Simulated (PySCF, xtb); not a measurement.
In(H)(Cl)2(MeCN) (C₂H₄Cl₂InN), SMILES CC#N.[Cl][InH][Cl] (of its parts, which are bonded in the computed structure), neutral, multiplicity 1.

GFN2-xTB (xtb) at its own geometry gives an orbital gap of 3.58 eV and a dipole moment of 6.96 D.

Coordinates come from a PBE0-D3(BJ)/def2-SVP optimisation. The structure was generated by enumeration; whether it is a known compound was not checked. The def2 effective core potentials stand for the cores of In; spin–orbit coupling is left out.

Problem. What does M06-2X/def2-TZVP (PySCF) give? (The exact figures need the calculation; the answer reports its results.)

Solution. gap 9.16 eV (levels -9.24 and -0.08 eV), dipole 8.44 D.
